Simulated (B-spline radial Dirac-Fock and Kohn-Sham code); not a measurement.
**Two-hole binding energies of Ac²⁶⁺**

System: the Ac²⁶⁺ ion, configuration 1s2 2s2 2p6 3s2 3p6 3d10 4s2 4p6 4d10 4f14 5s2 5p1.

Calculated with a radial atomic solver, using Dirac-Fock ΔSCF + Breit + QED. U is the two-hole binding energy less the two single-hole energies, the effective repulsion of the holes after relaxation. Each two-hole energy is an average over J within one jj subconfiguration.

| holes | E(a) (eV) | E(b) (eV) | E(ab) (eV) | U (eV) |
| --- | --- | --- | --- | --- |
| 1s⁻² | 107469.7 | 107469.7 | 216871.0 | 1931.5 |
| 1s⁻¹ 2p3/2⁻¹ | 107469.7 | 16574.9 | 124501.1 | 456.4 |
| 1s⁻¹ 3p3/2⁻¹ | 107469.7 | 4605.5 | 112241.0 | 165.8 |
| 1s⁻¹ 3d3/2⁻¹ | 107469.7 | 4058.5 | 111690.0 | 161.8 |
| 1s⁻¹ 3d5/2⁻¹ | 107469.7 | 3907.2 | 111530.3 | 153.3 |
| 2s⁻¹ 2p3/2⁻¹ | 20557.1 | 16574.9 | 37418.0 | 285.9 |
| 2s⁻¹ 3p1/2⁻¹ | 20557.1 | 5348.1 | 26061.4 | 156.1 |
| 2s⁻¹ 3d3/2⁻¹ | 20557.1 | 4058.5 | 24772.0 | 156.4 |
| 2p1/2⁻¹ 3d3/2⁻¹ | 19789.2 | 4058.5 | 24003.4 | 155.7 |
| 2p3/2⁻¹ 3d3/2⁻¹ | 16574.9 | 4058.5 | 20791.7 | 158.3 |
| 3p3/2⁻² | 4605.5 | 4605.5 | 9316.1 | 105.1 |
| 3d3/2⁻² | 4058.5 | 4058.5 | 8239.4 | 122.5 |
| 4d3/2⁻² | 1337.1 | 1337.1 | 2730.2 | 56.0 |
| 4f7/2⁻² | 964.9 | 964.9 | ? | ? |

Task: Give the missing two-hole energy and U.

Result: E(ab) = 1986.7 eV and U = 56.8 eV.
